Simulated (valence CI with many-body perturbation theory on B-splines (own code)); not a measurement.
Which ion has this spectrum?

A relativistic CI+MBPT calculation for an atom or ion with 14 electrons gives these levels (eV):

| J | Parity | E | g |
| --- | --- | --- | --- |
| 0 | even | 0.0 |  |
| 1 | even | 775.4 | 1.48 |
| 2 | even | 786.4 | 1.15 |
| 2 | odd | 997.4 | 1.50 |
| 1 | odd | 1028.2 | 1.04 |
| 2 | odd | 1045.6 | 0.75 |
| 1 | odd | 1104.3 | 0.89 |
| 2 | odd | 1242.2 | 1.27 |
| 3 | odd | 1244.6 | 1.09 |
| 1 | even | 1273.1 | 0.46 |
| 2 | even | 1282.6 | 1.10 |
| 3 | even | 1464.0 | 1.33 |
| 2 | even | 1481.4 | 1.03 |
| 2 | even | 1571.2 | 1.31 |

The energies are calculated, and their last digits are not significant.

Problem. Which is it?
A. Th76+
B. Ra74+
C. Fr73+
D. Po70+

Solution. C. Fr73+, ground level (3s^2 3p1/2^2) J=0.

Timing: the calculation behind this needed 3.2 min of wall time on one thread of Arm Neoverse V2. The host was shared with other jobs.
